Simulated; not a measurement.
Q: These are the eigenvalues of the occupied orbitals of an atom or ion with whole-number occupations (hartree). All-electron calculation, scalar-relativistic Kohn-Sham, SCAN, spin-polarised, spherical densities, finite nucleus; meta-GGA in the generalised Kohn-Sham scheme; Fermi nuclear charge, rms radius of each element as measured or else 0.836 A^(1/3) + 0.57 fm. Program: a radial shooting solver on a logarithmic mesh with Libxc functionals.

orbital  eigenvalue
1s up     -6402.149
1s down   -6399.715
2s up     -1594.848
2s down   -1590.762
2p up     -1341.409
2p down   -1336.852

Which element is it, and in what charge state? The configuration may be excited. Open shells, if any, are filled with parallel spins first.

A: Z = 105, dubnium, charge +97: Db97+ in [He] 2s2 2p4. The list shows which subshells hold electrons but not how many an open one holds; the 1s level, -6402.1 hartree, gives Z - s = 113.2 by -(Z - s)^2/2, which with screening and relativity narrows Z to a few neighbours, and the depths of the outer levels then fix element, charge and occupations together.

The run behind this took 0.21 s of wall time on one thread (processor not recorded).
